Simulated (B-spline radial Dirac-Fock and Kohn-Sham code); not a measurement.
# Compton profile of Pu⁵⁺

System: plutonium as Pu⁵⁺, configuration 1s2 2s2 2p6 3s2 3p6 3d10 4s2 4p6 4d10 4f14 5s2 5p6 5d10 5f3 6s2 6p6.

The run's input, task.json:

```json
{"items": [{
  "Z": 94,
  "q": 5,
  "cfg": [[1, 0, 2], [2, 0, 2], [2, 1, 6], [3, 0, 2], [3, 1, 6], [3, 2, 10], [4, 0, 2], [4, 1, 6], [4, 2, 10], [4, 3, 14], [5, 0, 2], [5, 1, 6], [5, 2, 10], [5, 3, 3], [6, 0, 2], [6, 1, 6]],
  "A": 244,
  "rrms": 5.8948,
  "do": ["scatter"],
  "s": [0.0, 0.05, 0.1, 0.15, 0.2, 0.25, 0.3, 0.35, 0.4, 0.45, 0.5, 0.6, 0.7, 0.8, 0.9, 1.0, 1.1, 1.2, 1.4, 1.6, 1.8, 2.0, 2.5, 3.0, 3.5, 4.0, 5.0, 6.0],
  "pz": [0, 0.1, 0.2, 0.3, 0.4, 0.5, 0.6, 0.8, 1.0, 1.2, 1.4, 1.6, 1.8, 2.0, 2.5, 3.0, 4.0, 5.0, 7.0, 10.0, 15.0, 20.0, 30.0, 40.0, 60.0, 100.0],
  "hv_scatter": [1000, 2000, 5000, 8047.8, 30000, 50000, 200000, 1000000]
}]}
```

Launch: `python xray_run.py task.json out`

Method: the impulse approximation on relativistic Hartree-Fock (Dirac-Fock) wave functions, averaged over the configuration. Computed with an atomic code on a B-spline grid. pz is in atomic units of momentum; subshell profiles are per electron, for a selection of subshells; open shells are spread over both j values by their weights.

| pz | J total | J 2p1/2 | J 3p1/2 | J 3d5/2 | J 6p3/2 |
| --- | --- | --- | --- | --- | --- |
| 0 | 9.037 | 0.0124 | 0.0329 | 0.0245 | 0.376 |
| 0.2 | 8.977 | 0.0124 | 0.0329 | 0.0245 | 0.375 |
| 0.3 | 8.899 | 0.0124 | 0.0329 | 0.0245 | 0.373 |
| 0.4 | 8.785 | 0.0124 | 0.0329 | 0.0245 | 0.368 |
| 0.5 | 8.631 | 0.0124 | 0.0329 | 0.0245 | 0.359 |
| 0.6 | 8.440 | 0.0124 | 0.0329 | 0.0245 | 0.343 |
| 0.8 | 7.957 | 0.0124 | 0.0329 | 0.0245 | 0.296 |
| 1 | 7.395 | 0.0124 | 0.0329 | 0.0245 | 0.233 |
| 1.2 | 6.834 | 0.0124 | 0.0329 | 0.0245 | 0.167 |
| 1.4 | 6.333 | 0.0124 | 0.0329 | 0.0245 | 0.109 |
| 1.6 | 5.916 | 0.0124 | 0.0329 | 0.0245 | 0.0682 |
| 1.8 | 5.577 | 0.0124 | 0.0329 | 0.0245 | 0.0428 |
| 2 | 5.292 | 0.0124 | 0.0329 | 0.0245 | 0.0299 |
| 2.5 | 4.664 | 0.0124 | 0.0328 | 0.0245 | 0.0235 |
| 3 | 4.049 | 0.0124 | 0.0327 | 0.0245 | 0.0220 |
| 4 | 3.020 | 0.0124 | 0.0325 | 0.0245 | 0.00991 |
| 5 | 2.431 | 0.0123 | 0.0319 | 0.0245 | 0.00327 |
| 7 | 1.811 | 0.0123 | 0.0298 | 0.0242 | 0.00225 |
| 10 | 1.122 | 0.0122 | 0.0241 | 0.0228 | 0.000633 |
| 15 | 0.5558 | 0.0117 | 0.0123 | 0.0174 | 0.000239 |
| 20 | 0.3194 | 0.0107 | 0.00464 | 0.0109 | 0.000117 |
| 30 | 0.1295 | 0.00791 | 0.00123 | 0.00305 | 1.72e-05 |
| 40 | 0.06259 | 0.00509 | 0.00115 | 0.000766 | 1.53e-05 |
| 60 | 0.02067 | 0.00180 | 0.000548 | 6.01e-05 | 5.05e-06 |
| 100 | 0.004957 | 0.000260 | 7.95e-05 | 1.21e-06 | < 1e-6 |

J(0) = 9.037. The 6p3/2 subshell gives the largest part, 17 %.

Mean momentum ⟨p⟩ by subshell (a.u.): 1s1/2 116, 2s1/2 41.2, 2p1/2 53.4, 2p3/2 42.4, 3s1/2 20.4, 3p1/2 24.2, 3p3/2 20.9, 3d3/2 25.1, 3d5/2 24.2, 4s1/2 10.9, 4p1/2 12.3, 4p3/2 10.9, 4d3/2 12.3, 4d5/2 11.9, 4f5/2 13.0, 4f7/2 12.8, 5s1/2 5.49, 5p1/2 5.92, 5p3/2 5.29, 5d3/2 5.40, 5d5/2 5.21, 5f5/2 4.35, 5f7/2 4.27, 6s1/2 2.48, 6p1/2 2.57, 6p3/2 2.27.
